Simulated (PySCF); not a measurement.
Species: C5H13O2P.
Z-matrix (Å and degrees, PBE0-D3(BJ)/def2-SVP geometry), rows numbered from 1:
```
C 
C   1  1.5229
P   2  1.8184  1  111.91
O   3  1.5104  2  112.91  1    55.61
C   3  1.8191  2  107.56  1   -70.05
C   5  1.5301  3  114.93  2  -170.07
C   6  1.5344  5  113.31  3   -48.33
O   7  1.3922  6  112.92  5   -42.94
H   1  1.0996  2  110.91  3  -172.83
H   1  1.0998  2  110.19  3   -52.94
H   1  1.1007  2  111.83  3    67.01
H   2  1.1031  1  112.64  3  -123.35
H   2  1.1028  1  110.60  3   116.93
H   3  1.4283  2  103.18  1  -179.91
H   5  1.1030  3  104.13  2    70.77
H   5  1.1026  3  109.07  2   -44.06
H   6  1.1039  5  110.46  3    74.51
H   6  1.1023  5  107.36  3  -169.76
H   7  1.1080  6  109.00  5    80.82
H   7  1.1039  6  108.56  5  -163.80
H   8  0.9784  7  105.07  6    85.75
```

Computed, not measured: PBE0-D3(BJ)/def2-SVP geometry optimisation, gas phase in PySCF.

Take the most abundant isotopes and a rigid rotor. The values belong to one conformer with, in the numbering `[CH3:1][CH2:2][P@H:3](=[O:4])[CH2:5][CH2:6][CH2:7][OH:8]`, C1–C2–P3–O4 56°, C2–P3–C5–C6 -170°, P3–C5–C6–C7 -48°, C5–C6–C7–O8 -43°, C6–C7–O8–H 86°.

Q: Give the principal moments of inertia and the rotational constants in cm⁻¹.

A: Ia = 168.35, Ib = 494.74, Ic = 534.44 u·Å²; 505379 MHz·u·Å²/I gives 3002, 1022 and 945.6 MHz, that is A = 0.10014, B = 0.03407, C = 0.03154 cm⁻¹.

Q: Classify the top.

A: A near-prolate asymmetric top: κ = (2 × 1022 − 3002 − 945.6)/(3002 − 945.6) = -0.93.

Q: Is it planar, by Δ = Ic − Ia − Ib?

A: Not planar: Δ = Ic − Ia − Ib = -128.64 u·Å². For a rigid frame Δ = −2 Σ m c², so Σ m c² = 64.32 u·Å² lies off the ab plane: 17.41 from hydrogen and 46.91 from heavier atoms. The atom farthest from that plane is 1.95 Å away.

Q: Give the other two planar moments, Paa and Pbb, and the rms extents of the mass along the axes.

A: Paa = Σ m a² = (Ib + Ic − Ia)/2 = 430.42 and Pbb = Σ m b² = (Ia + Ic − Ib)/2 = 104.03 u·Å². With the mass M = 136.07 u, the rms extents √(P/M) along a, b and c are 1.78, 0.87, 0.69 Å.

Q: Which types of transition are allowed, and where do some lines up to J = 3 fall?

A: The dipole components are |μa| = 2.89 D, |μb| = 4.08 D, |μc| = 0.79 D. The squared components, which scale the intensities, stand as 0.50 : 1.00 : 0.04 (a : b : c). Some lines, for components of 0.1 D or more:

```
type  branch         J(Ka,Kc)    MHz  lower level (cm⁻¹)
   a       Q  3(1,2) ← 3(1,3)    455               0.453
   b       R  2(0,2) ← 1(1,1)   1952               0.132
   c       Q  1(1,1) ← 1(0,1)   1981               0.066
   b       Q  1(1,0) ← 1(0,1)   2056               0.066
   b       Q  3(1,2) ← 3(0,3)   2255               0.393
   a       R  2(1,2) ← 1(1,1)   3858               0.132
   a       R  2(0,2) ← 1(0,1)   3932               0.066
   b       R  3(0,3) ← 2(1,2)   3986               0.260
   a       R  2(1,1) ← 1(1,0)   4010               0.134
   a       R  3(1,3) ← 2(1,2)   5786               0.260
   c       Q  3(2,2) ← 3(1,2)   5829               0.469
   b       Q  3(2,1) ← 3(1,2)   5840               0.469
   a       R  3(0,3) ← 2(0,2)   5893               0.197
   a       R  3(2,1) ← 2(2,0)   5910               0.466
   c       Q  2(2,1) ← 2(1,1)   5942               0.268
   b       Q  2(2,0) ← 2(1,1)   5944               0.268
   c       R  2(1,1) ← 1(0,1)   6067               0.066
   b       Q  2(2,1) ← 2(1,2)   6169               0.260
   b       Q  3(2,2) ← 3(1,3)   6284               0.453
   b       R  3(1,3) ← 2(0,2)   7693               0.197
   c       R  3(1,2) ← 2(0,2)   8148               0.197
   b       R  2(2,1) ← 1(1,0)   9952               0.134
   c       R  2(2,0) ← 1(1,0)   9954               0.134
   c       R  2(2,1) ← 1(1,1)  10028               0.132
   b       R  2(2,0) ← 1(1,1)  10030               0.132
   c       Q  3(3,1) ← 3(2,1)  10083               0.663
   b       Q  3(3,0) ← 3(2,1)  10083               0.663
   b       Q  3(3,1) ← 3(2,2)  10094               0.663
```

No frequency check. Constants of a rigid frame at the computed geometry: no zero-point averaging, no centrifugal distortion. A rigid rotor knows nothing of internal rotation, which can split or shift real lines.

The run took 2.6 min of wall time on an Arm Neoverse V1 with one thread, shared host, and the process peaked at 0.74 GiB of memory. That covers the optimisation of the geometry.
